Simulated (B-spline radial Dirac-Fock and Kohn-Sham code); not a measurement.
Auger decay of the N7 hole in Cm⁶⁺

System: the Cm⁶⁺ ion, configuration [Rn] 5f4, inside a Watson sphere of charge -6 and radius 3 Å (a model of the Madelung potential; inside it an electron's potential energy is raised by 28.8 eV).

Input file task.json (cfg lists n, l and occupation; rrms is the nuclear radius in fm):

```json
{"items": [{
  "Z": 96,
  "q": 6,
  "cfg": [[1, 0, 2], [2, 0, 2], [2, 1, 6], [3, 0, 2], [3, 1, 6], [3, 2, 10], [4, 0, 2], [4, 1, 6], [4, 2, 10], [4, 3, 14], [5, 0, 2], [5, 1, 6], [5, 2, 10], [5, 3, 4], [6, 0, 2], [6, 1, 6]],
  "A": 247,
  "rrms": 5.8153,
  "watson": [-6, 3.0],
  "do": ["binding", "quiet", "decay"],
  "holes": ["K", "L1", "L2", "L3", "M1", "M2", "M3", "M4", "M5", "N1", "N2", "N3", "N4", "N5", "N6", "N7"]
}]}
```

Launch: `python xray_run.py task.json out`

The computed values come from a radial B-spline solver: one-electron (LDA, Dirac) transition rates at Dirac-Fock energies. Kinetic energies are configuration averages from the vacuum level; the two-hole energies are estimated from single-hole states.

| transition | kinetic energy (eV) | width (meV) | share (%) |
| --- | --- | --- | --- |
| N7-O1O7 | 6.94 | 22.9 | 5.1 |
| N7-O3O4 | 21.26 | 56.1 | 12.4 |
| N7-O3O5 | 34.12 | 128 | 28.3 |
| N7-O2O7 | 82.61 | 22.5 | 5.0 |
| N7-O3P1 | 107.8 | 5.23 | 1.2 |
| N7-O4O5 | 147.7 | 11.6 | 2.6 |
| N7-O3P3 | 152.7 | 5.09 | 1.1 |
| N7-O3O6 | 154.6 | 5.17 | 1.1 |
| N7-O3O7 | 156.5 | 40.8 | 9.0 |
| N7-O5O5 | 159.4 | 7.18 | 1.6 |
| N7-O4O7 | 271.5 | 36.0 | 7.9 |
| N7-O5P3 | 278.6 | 5.57 | 1.2 |
| N7-O5O7 | 283.4 | 48.9 | 10.8 |
| N7-O7P3 | 400.3 | 7.66 | 1.7 |
| N7-O6O7 | 403.7 | 9.18 | 2.0 |
| N7-O7O7 | 405.4 | 9.72 | 2.1 |

Channels within a few eV of threshold rest on estimated energies and may be closed in reality. The listed channels hold 93 % of the non-radiative rate. Summed by principal shells, of 0.454 eV in all: NOO 89.6 %, NOP 10.2 %.
